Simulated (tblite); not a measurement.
Compound: C8H11 (doublet state).
Numbering: `[CH3:1][CH2:2][C:3]1=[C:4][CH:5]=[CH:6][CH2:7][CH2:8]1` (hydrogens: H9, H10, H11 on C1; H12, H13 on C2; H14 on C5; H15 on C6; H16, H17 on C7; H18, H19 on C8)

Structure optimised with GFN2-xTB, isolated species. This method treats the open shell by occupation alone, without spin polarisation.

List the bond lengths, angles and torsions at this level.

| bond | length (Å) | order |
| --- | --- | --- |
| C1–C2 | 1.530 | single |
| C2–C3 | 1.497 | single |
| C3=C4 | 1.312 | double |
| C4–C5 | 1.416 | single |
| C5=C6 | 1.342 | double |
| C6–C7 | 1.502 | single |
| C7–C8 | 1.531 | single |
| C3–C8 | 1.535 | single |
| C1–H9, C1–H10, C1–H11 | 1.088 | single |
| C2–H12, C2–H13 | 1.093 | single |
| C5–H14 | 1.080 | single |
| C6–H15 | 1.080 | single |
| C7–H16, C7–H17 | 1.095 | single |
| C8–H18, C8–H19 | 1.093 | single |

Bonds in one row agree within 0.01 Å and their mean is given. Orders are formal, as drawn. A selection of angles:
| angle | degrees |
| --- | --- |
| C2–C1–H9 | 110.4 |
| C2–C1–H11 | 110.7 |
| H9–C1–H10 | 108.6 |
| C1–C2–C3 | 111.4 |
| C1–C2–H12 | 109.3 |
| C3–C2–H12 | 109.2 |
| H12–C2–H13 | 108.2 |
| C2–C3–C4 | 126.8 |
| C2–C3–C8 | 118.5 |
| C4–C3–C8 | 114.6 |
| C3–C4–C5 | 127.3 |
| C4–C5–C6 | 117.3 |
| C4–C5–H14 | 120.4 |
| C6–C5–H14 | 122.3 |
| C5–C6–C7 | 120.2 |
| C5–C6–H15 | 121.7 |
| C7–C6–H15 | 118.1 |
| C6–C7–C8 | 111.7 |
| C6–C7–H16 | 108.6 |
| C8–C7–H16 | 109.4 |
| H16–C7–H17 | 107.4 |
| C7–C8–H18 | 109.8 |
| C7–C8–H19 | 110.5 |
| C3–C8–C7 | 109.1 |
| C3–C8–H18 | 109.0 |
| H18–C8–H19 | 108.6 |

Torsions: C1–C2–C3–C4 -105° (anticlinal); C2–C3–C4–C5 -175° (antiperiplanar); C3–C4–C5–C6 16° (synperiplanar); C4–C5–C6–C7 -5° (synperiplanar); C5–C6–C7–C8 -28° (synperiplanar); C6–C7–C8–C3 49° (synclinal); C2–C3–C8–C7 143° (anticlinal). The mirror-image conformer, all signs reversed, is as good.

C5 (carbon bonded to 2 C and H) is planar (angles 122.3°, 120.4° and 117.3°, sum 360.0°, 0.01 Å off the plane of its three neighbours). C3 (carbon bonded to 3 C) is planar (angles 126.8°, 118.5° and 114.6°, sum 359.9°, 0.03 Å off the plane of its three neighbours). C6 (carbon bonded to 2 C and H) is planar (angles 121.7°, 120.2° and 118.1°, sum 360.0°, 0.00 Å off the plane of its three neighbours). The 6-membered ring C3–C4–C5–C6–C7–C8 has internal angles of 109.1° to 127.3°; it is puckered, 0.18 Å rms from its mean plane, widest ring torsion 49°. Of the pairs four or more bonds apart, C8···H11 is among the closest relative to their van der Waals radii: 2.93 Å, 101 % of the sum of Bondi's values. The 8 C–C bonds span 1.312 Å (C3=C4, drawn double) to 1.535 Å (C3–C8, drawn single), a spread of 0.223 Å.

Point group: C1 (no symmetry element, even within 0.4 Å). Its GFN2-xTB frequencies are all real (lowest 58 cm⁻¹).

Time: 0.64 s wall. Hardware: one thread of an Arm Neoverse V1, shared host. These figures are those of the optimisation.

All values are computed, not measured.
